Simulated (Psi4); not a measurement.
F₃Ge (SMILES [F][Ge]([F])[F]), doublet, at a GFN2-xTB geometry.

Here is a job for Psi4.
```
memory 2 GB

molecule mol {
0 2
F    -1.034034   -1.262326   -0.413136
Ge    0.002856    0.009445    0.381250
F     1.595920   -0.278150   -0.457217
F    -0.572039    1.506892   -0.485203
}

set {
  basis def2-svp
  reference uks
}

energy('bp86')
print_variables()
```

Task: What does this run give for the nuclear repulsion energy, number of basis functions, dipole moment, <S^2>?

Result: 
- nuclear repulsion energy = 296.5779 Eh
- number of basis functions = 74
- dipole moment = 2.82 D
- <S^2> = 0.752

These values belong to the state on which the SCF converged, which isn't shown to be the lowest.
